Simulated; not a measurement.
Problem. The bohrium ion Bh7+, configuration [Rn] 5f14. Method: scalar-relativistic Kohn-Sham, LDA (Slater exchange, Perdew-Wang correlation), spin-polarised, spherical densities, finite nucleus; Fermi nuclear charge, rms radius 5.97 fm (estimated from 0.836 A^(1/3) + 0.57 fm); computed with a radial shooting solver on a logarithmic mesh with Libxc functionals. Some entries of the table are withheld. Estimate them.

orbital  occ.  eigenvalue (hartree)  <r^2> (bohr^2)
1s          2             -6241.171             (1)
2s          2                   (2)        0.002415
2p          6             -966.2917        0.002398
3s          2             -331.5276         0.01561
3p          6             -256.5751         0.01809
3d         10             -206.4032         0.01533
4s          2             -94.28091         0.07004
4p          6             -69.96841         0.08641
4d         10             -50.86477         0.09315
4f         14                   (3)         0.08549
5s          2             -25.55619             (4)
5p          6             -17.55296          0.3638
5d         10             -10.75783          0.4767
6s          2              -6.75894           1.201
6p          6              -4.69583           1.794
5f         14                   (5)          0.7808

Solution. 
(1) 1s <r^2> (bohr^2): 0.0001651
(2) 2s eigenvalue (hartree): -1245.128
(3) 4f eigenvalue (hartree): -32.43338
(4) 5s <r^2> (bohr^2): 0.2753
(5) 5f eigenvalue (hartree): -4.52119

Time and hardware: the run behind this took 0.33 s of wall time on one thread (processor not recorded).
